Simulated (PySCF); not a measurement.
A side-by-side comparison of computed properties.

First species: C4H6ClNSi.
Structure used (GFN2-xTB), in Å, numbered top down from 1:
```
atom  x, y, z in Å
C1     0.9629    0.9670    0.7172
C2     0.4904   -0.2556   -0.0052
C3     1.2850   -1.0190   -0.7443
Cl4    2.9729   -0.7387   -0.9841
Si5   -1.3398   -0.6914    0.1645
C6    -2.2649    0.7644   -0.5608
N7    -2.8191    1.6636   -1.0038
H8     0.4356    1.8435    0.3413
H9     0.7460    0.8838    1.7815
H10    2.0315    1.1165    0.5860
H11    0.9394   -1.8955   -1.2694
H12   -1.7056   -1.8731   -0.6135
H13   -1.7384   -0.7649    1.5731
```

Second species: N-methylpropionamide, C4H9NO.
SMILES: `CCC(=O)NC`

Levels: B3LYP/def2-SVPD for dipole moment, HOMO energy, LUMO energy, HOMO–LUMO gap, static isotropic polarisability and electronic spatial extent ⟨r²⟩ about the centre of nuclear charge; TDDFT B3LYP/def2-SVPD for lowest singlet excitation; TDA B3LYP/def2-SVPD for lowest triplet excitation (Tamm–Dancoff); GFN2-xTB for rotational constant A and rotational constant C. Geometries: GFN2-xTB. Each species is one conformer at its optimised geometry, gas phase, non-relativistic unless stated; the electronic structure was computed with PySCF and density fitting.

Dipoles, sizes and rotational constants follow the conformer. The torsions of the flexible species, by atom-mapped SMILES:
- `[CH3:1]/[C:2](=[CH:3]\[Cl:4])[SiH2:5][C:6]#[N:7]`: C1–C2–Si5–C6 61°
- `[CH3:1][CH2:2][C:3](=[O:4])[NH:5][CH3:6]`: C1–C2–C3–O4 0°, C2–C3–N5–C6 180°

**Question.** Which has the higher HOMO energy?

**Answer.** The second: -7.10 eV against -7.62 eV, a difference of 0.52 eV.

**Question.** Which of the two has the higher dipole moment, and by how much?

**Answer.** The second: 3.71 D against 3.31 D, a difference of 0.40 D.

**Question.** Which of the two has the higher ⟨r²⟩, and by how much?

**Answer.** The first: 1504 bohr² against 722 bohr², a difference of 782 bohr².

**Question.** Which of the two has the higher HOMO–LUMO gap, and by how much?

**Answer.** The second: 7.26 eV against 6.37 eV, a difference of 0.89 eV.

**Question.** Which has the higher T1 energy?

**Answer.** The second: 5.36 eV against 4.10 eV, a difference of 1.26 eV.

**Question.** Which has the higher rotational constant C?

**Answer.** The second: 1.758 GHz against 0.736 GHz, a difference of 1.022 GHz.

**Question.** Which has the higher rotational constant A?

**Answer.** The second: 9.331 GHz against 3.898 GHz, a difference of 5.433 GHz.

**Question.** Which has the higher static isotropic polarisability?

**Answer.** The first: 93.3 au against 62.2 au, a difference of 31.1 au.

On the first: A dipole of 3.31 D is allowed in C1, and pure rotational transitions are dipole-allowed. S1 lies 0.54 eV below the HOMO–LUMO gap; its leading configuration is HOMO→LUMO+1, weight 0.58, beside HOMO→LUMO, weight 0.39.

On the second: The principal polarisabilities are 48.7, 60.8 and 76.9 au; their mean is the isotropic value. In wavenumbers S1 is 47100 cm⁻¹ (1 eV = 8065.54 cm⁻¹).

Of two timed runs behind this (TDDFT B3LYP/def2-SVPD; inputs of 13 to 15 atoms), the shorter took 25 s of wall time and the longer 31 s, on one thread (processor not recorded).
